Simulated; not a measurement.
Two members of one family (C nanocrystals, hexagonal, H-capped), computed with an electronic-structure code in the gas phase. Binding counts from free atoms in the multiplicity of their measured ground term, without zero-point energy. The structures are stationary points that may keep the symmetry of their start.

First: C48H46 (singlet, charge 0, PBE-D4/def2-SVP geometry).

```xyz
94

C     2.974    0.724   -2.020
C     4.079   -0.196   -1.487
C     2.498    1.741   -0.926
C     3.264    1.562    0.402
C     1.664    3.471    0.949
C     2.783    2.577    1.497
C     3.542   -0.919   -0.247
C     3.065    0.097    0.848
C     2.230    1.832    2.718
C     0.653    0.731   -3.042
C     1.777   -0.131   -2.457
C     0.174    1.745   -1.953
C     0.985    1.569   -0.646
C    -0.648    3.474   -0.065
C     0.496    2.599    0.465
C     1.236   -0.915   -1.244
C     2.354   -1.800   -0.654
C     0.755    0.112   -0.138
C     1.567   -0.117    1.175
C    -0.037    1.783    1.663
C     1.079    0.914    2.284
C     1.800   -2.586    0.539
C     1.322   -1.575    1.632
C     0.492    0.176    3.495
C    -0.492   -0.176   -3.495
C    -1.322    1.575   -1.632
C    -1.800    2.586   -0.539
C    -1.079   -0.914   -2.284
C     0.037   -1.783   -1.663
C    -1.567    0.117   -1.175
C    -0.755   -0.112    0.138
C    -2.354    1.800    0.654
C    -1.236    0.915    1.244
C    -0.496   -2.599   -0.465
C     0.648   -3.474    0.065
C    -0.985   -1.569    0.646
C    -0.174   -1.745    1.953
C    -1.777    0.131    2.457
C    -0.653   -0.731    3.042
C    -2.230   -1.832   -2.718
C    -3.065   -0.097   -0.848
C    -3.542    0.919    0.247
C    -2.783   -2.577   -1.497
C    -1.664   -3.471   -0.949
C    -3.264   -1.562   -0.402
C    -2.498   -1.741    0.926
C    -4.079    0.196    1.487
C    -2.974   -0.724    2.020
H     3.347    1.285   -2.903
H     5.000    0.375   -1.253
H     4.361   -0.938   -2.264
H     2.664    2.766   -1.312
H     4.342    1.740    0.222
H     2.028    4.122    0.127
H     1.301    4.155    1.745
H     3.641    3.209    1.807
H     4.333   -1.571    0.180
H     3.651   -0.089    1.770
H     3.022    1.247    3.230
H     1.851    2.561    3.467
H     1.055    1.289   -3.914
H     2.112   -0.863   -3.225
H     0.350    2.773   -2.332
H    -0.287    4.138   -0.877
H    -0.998    4.144    0.750
H     2.684   -2.517   -1.441
H    -0.386    2.502    2.441
H     2.612   -3.219    0.954
H     1.913   -1.753    2.553
H     1.281   -0.399    4.022
H     0.115    0.924    4.227
H    -0.115   -0.924   -4.227
H    -1.281    0.399   -4.022
H    -1.913    1.753   -2.553
H    -2.612    3.219   -0.954
H     0.386   -2.502   -2.441
H    -2.684    2.517    1.441
H     0.998   -4.144   -0.750
H     0.287   -4.138    0.877
H    -0.350   -2.773    2.332
H    -2.112    0.863    3.225
H    -1.055   -1.289    3.914
H    -1.851   -2.561   -3.467
H    -3.022   -1.247   -3.230
H    -3.651    0.089   -1.770
H    -4.333    1.571   -0.180
H    -3.641   -3.209   -1.807
H    -1.301   -4.155   -1.745
H    -2.028   -4.122   -0.127
H    -4.342   -1.740   -0.222
H    -2.664   -2.766    1.312
H    -4.361    0.938    2.264
H    -5.000   -0.375    1.253
H    -3.347   -1.285    2.903
```

```
           level  HOMO (eV)  LUMO (eV)  gap (eV)  binding per atom (eV)
 PBE-D4/def2-SVP      -4.87       0.22      5.08                   5.36
PBE0-D4/def2-SVP      -6.00       1.08      7.09                   5.29
```

Second: C64H62 (singlet, charge 0, PBE-D4/def2-SVP geometry).

Cartesian coordinates in Å:
```
C 2.849 -0.372 -2.273
C 2.304 -1.040 -3.542
C 2.684 -1.331 -1.055
C 2.016 -2.658 -1.450
C 2.424 -2.971 1.032
C 1.859 -3.621 -0.232
C 0.820 -1.348 -3.307
C 0.662 -2.304 -2.084
C 0.382 -3.952 -0.008
C 3.902 0.349 1.100
C 3.749 -0.540 2.352
C 2.263 1.914 -3.234
C 2.643 1.620 -0.725
C 2.107 0.963 -2.013
C 2.516 0.661 0.504
C 1.837 -0.667 0.057
C 2.272 -0.924 2.541
C 1.688 -1.644 1.302
C 0.893 2.219 -3.849
C 0.202 0.922 -4.285
C 0.600 0.639 -1.783
C 0.033 -0.034 -3.068
C 0.438 -0.336 -0.543
C -0.237 -1.665 -0.999
C 0.166 -1.969 1.532
C -0.406 -2.651 0.237
C -0.027 -2.891 2.782
C -1.454 -0.348 -2.811
C -1.631 -1.332 -1.608
C -2.312 -2.638 -2.063
C -1.918 -2.939 0.407
C -2.541 -3.564 -0.850
C 2.541 3.564 0.850
C 1.918 2.939 -0.407
C 2.311 2.638 2.063
C 1.630 1.332 1.608
C 1.454 0.348 2.811
C 0.027 2.891 -2.782
C 0.406 2.651 -0.237
C -0.166 1.969 -1.532
C 0.237 1.665 0.999
C -0.438 0.336 0.543
C -0.033 0.034 3.068
C -0.601 -0.639 1.783
C -0.202 -0.922 4.285
C -0.893 -2.219 3.849
C -1.688 1.644 -1.302
C -2.272 0.924 -2.541
C -1.837 0.667 -0.057
C -2.516 -0.661 -0.504
C -2.107 -0.963 2.013
C -2.643 -1.621 0.725
C -2.263 -1.913 3.235
C -3.749 0.540 -2.352
C -3.902 -0.349 -1.100
C -0.382 3.952 0.007
C -0.662 2.304 2.084
C -0.820 1.348 3.307
C -1.859 3.622 0.231
C -2.424 2.971 -1.032
C -2.016 2.658 1.450
C -2.684 1.331 1.055
C -2.304 1.040 3.542
C -2.849 0.372 2.273
H 3.926 -0.131 -2.409
H 2.867 -1.964 -3.775
H 2.442 -0.391 -4.425
H 3.690 -1.555 -0.659
H 2.645 -3.168 -2.205
H 3.513 -2.805 0.930
H 2.308 -3.653 1.899
H 2.416 -4.560 -0.439
H 0.388 -1.832 -4.210
H 0.192 -3.237 -2.439
H -0.026 -4.507 -0.872
H 0.270 -4.633 0.861
H 4.531 -0.139 0.330
H 4.426 1.296 1.338
H 4.383 -1.446 2.283
H 4.084 -0.001 3.263
H 2.938 1.469 -3.995
H 2.751 2.862 -2.931
H 3.720 1.849 -0.894
H 2.209 -1.602 3.415
H 1.009 2.899 -4.720
H 0.779 0.430 -5.094
H -0.785 1.163 -4.731
H 0.949 -3.162 3.230
H -0.491 -3.855 2.496
H -1.854 -0.830 -3.732
H -1.685 -3.128 -2.836
H -3.263 -2.400 -2.578
H -2.056 -3.653 1.244
H -2.126 -4.575 -1.031
H -3.626 -3.708 -0.663
H 3.626 3.708 0.663
H 2.126 4.575 1.031
H 2.056 3.653 -1.244
H 3.264 2.400 2.578
H 1.685 3.128 2.836
H 1.854 0.830 3.732
H 0.491 3.855 -2.496
H -0.950 3.162 -3.229
H 0.785 -1.164 4.731
H -0.779 -0.430 5.094
H -1.010 -2.899 4.719
H -2.209 1.602 -3.415
H -3.720 -1.849 0.894
H -2.751 -2.862 2.931
H -2.937 -1.469 3.995
H -4.084 0.001 -3.263
H -4.383 1.446 -2.283
H -4.425 -1.296 -1.338
H -4.531 0.139 -0.330
H -0.269 4.633 -0.861
H 0.026 4.507 0.872
H -0.192 3.237 2.439
H -0.388 1.832 4.210
H -2.416 4.560 0.439
H -2.308 3.653 -1.899
H -3.513 2.805 -0.930
H -2.645 3.168 2.204
H -3.690 1.555 0.659
H -2.442 0.391 4.425
H -2.867 1.964 3.775
H -3.926 0.131 2.409
```

Q: Estimate how these quantities change from the first to the second (second minus first).

A: 
```csv
level,Δ HOMO (eV),Δ LUMO (eV),Δ gap (eV),Δ binding per atom (eV)
PBE-D4/def2-SVP,0.18,0.12,-0.06,-0.02
PBE0-D4/def2-SVP,0.20,0.13,-0.07,-0.02
```

Run times: 13 timed runs behind this (inputs of 94 to 126 atoms) needed 7.5 to 55 s of wall time each (median 18 s), on one NVIDIA H100 GPU, with 11 threads of AMD EPYC 7R13. Among them: PBE-D4/def2-SVP single point (5 runs), 7.5 to 19 s each; PBE0-D4/def2-SVP single point (5 runs), 10 to 55 s each; PBE-D4/def2-SVP relaxation (2 runs), 24 to 28 s each. Launch command of the longest: `dft run in.yaml --threads 11 --pin off --events-out ev --progress --plain --max-ram 110592MiB --backend cuda --devices 0, --max-vram 75GiB`. The times give a sense of scale, and aren't a controlled comparison. The hosts were shared, and the program was a development build.
